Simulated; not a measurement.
Basis sets compared for mer-CrCl3(py)3 (C15H15Cl3CrN3). Charge 0, multiplicity 4. Geometry PBE-D4/def2-SVP. The program on 4 threads of AMD EPYC 7R13 on a shared host and a share (37 GiB) of an NVIDIA H100 80GB HBM3; times are rough, and most runs start from earlier orbitals.

```xyz
37

C     1.797    0.964    0.643
C     2.408    2.014    1.337
C     1.604    3.009    1.912
C     0.212    2.903    1.782
C    -0.325    1.807    1.098
C     0.722   -2.023    2.009
C     1.459   -2.908    2.804
C     2.194   -3.927    2.182
C     2.158   -4.025    0.784
C     1.404   -3.099    0.055
C    -0.975    1.578   -2.295
C    -1.714    2.465   -3.086
C    -3.090    2.250   -3.241
C    -3.675    1.148   -2.601
C    -2.873    0.309   -1.819
Cl   -2.102   -0.776    1.111
Cl    1.345   -0.636   -2.017
Cl   -1.349   -2.560   -1.607
Cr   -0.427   -0.804   -0.512
N     0.454    0.858    0.533
N     0.704   -2.116    0.662
N    -1.548    0.528   -1.670
H     2.375    0.189    0.117
H     3.504    2.048    1.412
H     2.056    3.854    2.454
H    -0.463    3.656    2.214
H    -1.410    1.637    1.017
H     0.090   -1.233    2.440
H     1.442   -2.797    3.897
H     2.781   -4.641    2.780
H     2.707   -4.814    0.250
H     1.338   -3.120   -1.042
H     0.115    1.667   -2.174
H    -1.204    3.305   -3.579
H    -3.699    2.928   -3.859
H    -4.747    0.929   -2.701
H    -3.271   -0.568   -1.289
```

Single mean-field runs in def2-SVP, def2-TZVP are fitted with def2-universal-jkfit.

Binding counts from free atoms (C triplet, Cl doublet, Cr septet, N quartet, H doublet) in the same basis, without a counterpoise term.

| level | functions | energy (Eh) | HOMO (eV) | LUMO (eV) | binding per atom (eV) | wall time |
| --- | --- | --- | --- | --- | --- | --- |
| PBE-D4/def2-SVP | 412 | -3167.4295 | -4.40 | -2.84 | 5.03 | 5.5 s |
| PBE0-D4/def2-SVP | 412 | -3167.6044 | -6.20 | -1.92 | 4.90 | 7 s |

Problem. Estimate the rows for PBE-D4/def2-TZVP (with forces), PBE0-D4/def2-TZVP.

Solution. 
| level | functions | energy (Eh) | HOMO (eV) | LUMO (eV) | binding per atom (eV) | wall time |
| --- | --- | --- | --- | --- | --- | --- |
| PBE-D4/def2-TZVP (with forces) | 804 | -3168.8399 | -4.59 | -2.99 | 4.95 | 11 s |
| PBE0-D4/def2-TZVP | 804 | -3168.9993 | -6.49 | -2.03 | 4.82 | 11 s |
